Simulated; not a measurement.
Ideal-gas functions of ClH3MgOSi (`[SiH3][O][Mg][Cl]`) at 600 K and 1 bar, from a frequency run at PBE0-D4/def2-TZVP.

Molar mass 106.87 g/mol, point group C3v (symmetry number 3), electronic degeneracy 1, moments of inertia 5.854, 558.943, 558.943 u Å². Harmonic wavenumbers (cm⁻¹, unscaled): 52, 52, 144, 144, 319, 636, 734, 734, 957, 957, 997, 1105, 2187, 2187, 2199.

Use S(trans) = R[1.5 ln M + 2.5 ln T − 1.1517]; rotational temperatures θ = 24.2544 K / I; S(rot) = R[ln(√π/σ · √(T³/θAθBθC)) + 1.5]; for each mode x = 1.438777 ν̃/T, S = R[x/(eˣ − 1) − ln(1 − e⁻ˣ)] and H = RT x/(eˣ − 1); 1 cm⁻¹ = 0.0119627 kJ/mol; R = 8.31446 J/(mol·K).

Q: By hand: the entropy, in J/(mol·K).

A: Translation 181.7. Rotation: θ = 4.1432, 0.0434, 0.0434 K, giving 108.1. Vibration, mode by mode: 25.63, 25.63, 17.20, 17.20, 10.74, 5.57, 4.61, 4.61, 3.02, 3.02, 2.80, 2.28, 0.28, 0.28, 0.27, in all 123.1. Electronic 0.0. Sum 412.9 J/(mol·K).

Q: By hand: H − E and G − E in kJ/mol, counted from the electronic energy.

A: Zero-point energy ½ × 13404 × 0.0119627 = 80.2; thermal vibration 32.0; translation, rotation and pV give 4 RT = 20.0. H − E = 132.2 kJ/mol, and G − E = 132.2 − 600 × 412.9/1000 = -115.5 kJ/mol.

Vibration gives 30 % of the entropy, 85.7 J/(mol·K) of it from the modes under 150 cm⁻¹: soft modes count most, and the harmonic formula is weakest for them. The sum counts one conformer and one mirror image; others add a mixing term.

Wall times of runs on this molecule (7 atoms): PBE0-D4/def2-TZVP relaxation, 48 s; PBE0-D4/def2-TZVP vibrational analysis, 2.6 min. They ran on 2 threads (processor not recorded). The program was a development build.
